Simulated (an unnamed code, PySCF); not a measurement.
Cl2F2Si, singlet, geometry from GFN2-xTB. Base run: PySCF with CASSCF(6,4)/6-31G.

PySCF was given this input:
```python
from pyscf import gto, scf, mcscf
import numpy

mol = gto.M(
    atom='''
F    -0.11373978   -1.27746000    1.21638036
Si   -0.03460905   -0.24988417   -0.00145359
F    -0.23580428   -1.24631716   -1.23106127
Cl   -1.55796649    1.00101974    0.09044015
Cl    1.77152080    0.54088454   -0.08147083
''',
    basis='6-31g',
    verbose=4,
)

mf = scf.RHF(mol)
mf.kernel()
mc = mcscf.CASSCF(mf, 4, 6)
mc.fix_spin_(ss=0.0)
mc.kernel()
occ = numpy.linalg.eigvalsh(mc.fcisolver.make_rdm1(mc.ci, mc.ncas, mc.nelecas))[::-1]
ss = mc.fcisolver.spin_square(mc.ci, mc.ncas, mc.nelecas)[0]
print('natural occupations', occ.round(4), ' <S^2>', round(ss, 4))
```

Programs used: unnamed code, PySCF; a row that names a program was run with it.

Each row names what was changed in the base input (with any setting that the change needs).

```csv
change,ΔE vs base (mEh),natural occupations,<S^2> of the state,outcome
base,0.000,2.00 2.00 1.99 0.02,0.00,converged
"active space = 4 electrons, 4 orbitals",-9.267,1.99 1.98 0.02 0.01,0.00,converged
state_average = 2 states,8.177,-,-,converged
correction = SC-NEVPT2,-375.8,2.00 2.00 1.99 0.02,0.00,converged
"code = unnamed; correction = SC-NEVPT2, all electrons",-375.9,-,-,converged
code = unnamed,[?],-,-,converged
orbitals = fixed (CASCI); correction = SC-NEVPT2,-375.2,2.00 2.00 2.00 0.00,0.00,converged
orbitals = fixed (CASCI),[?],2.00 2.00 2.00 0.00,0.00,converged
"active space = 6 electrons, 8 orbitals",-,-,-,not converged
"active space = 2 electrons, 2 orbitals",[?],[?],0.00,converged
"active space = 6 electrons, 6 orbitals",-23.678,1.99 1.99 1.98 0.02 0.01 0.01,0.00,converged
```

Task: Fill in the missing entries.

Result: 
- code = unnamed, ΔE vs base (mEh): -7.173
- orbitals = fixed (CASCI), ΔE vs base (mEh): 10.017
- active space = 2 electrons, 2 orbitals, ΔE vs base (mEh): 1.047
- active space = 2 electrons, 2 orbitals, natural occupations: 1.98 0.02

Active orbitals are taken around the Fermi level unless the row says otherwise; CASSCF can end in different local minima, and two programs can end on different orbitals. State-averaged rows give the lowest state.

The unnamed code warned in this series: other orbitals give a lower active-space energy.
